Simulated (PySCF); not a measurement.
PySCF input:

```python
from pyscf import gto, scf, dft

mol = gto.M(
    atom='''
    Pb    0.02086656    0.01693308    1.04302313
    I     1.18065540   -2.06159459   -0.79755337
    I    -1.21293952    2.03539625   -0.81618054
    ''',
    basis='def2-tzvpd',
    ecp='def2-tzvp',
    charge=-1,
    spin=1,
    verbose=4,
)

mf = scf.UHF(mol).density_fit(auxbasis='def2-universal-jkfit')
mf.conv_tol = 1e-9
mf.max_cycle = 100
mf.max_memory = 1500
mf.kernel()
if not mf.converged:
    mf = mf.newton()
    mf.kernel(mf.make_rdm1())
for _ in range(2):
    mo, _, stable, _ = mf.stability(return_status=True)
    if stable:
        break
    mf.kernel(mf.make_rdm1(mo, mf.mo_occ))
mf.analyze()
```

### Question
Which total energy does the run end on?

### Answer
-785.35251 Eh (HF/def2-TZVPD).
